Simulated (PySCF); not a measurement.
C4H9O, SMILES CCCC[O], multiplicity 2.

The structure is a stationary point at TPSSh-D3(BJ)/def2-SVP. The isomer is the one that the SMILES or the coordinates give; other isomers of the formula were not compared. One conformer was computed; it need not be the lowest.

Two levels are set side by side: PBE/def2-TZVP (PySCF) and PBE0/def2-TZVP (PySCF). Same geometry, gas phase. Differences are taken from unrounded values.

```tsv
quantity	PBE0	PBE	PBE minus PBE0
α-spin orbital gap (eV)	9.28	6.66	-2.62
β-spin orbital gap (eV)	4.16	0.72	-3.44
dipole moment (D)	1.92	2.01	0.09
mean polarisability (bohr³)	54.8	57.5	2.8
```

PBE's more diffuse valence density responds more strongly to a field. Differences between two approximate levels are no errors against the true value.

Rough cost on one machine, each run with all the roots and properties that it gave: PBE0 against PBE within a factor of 2.
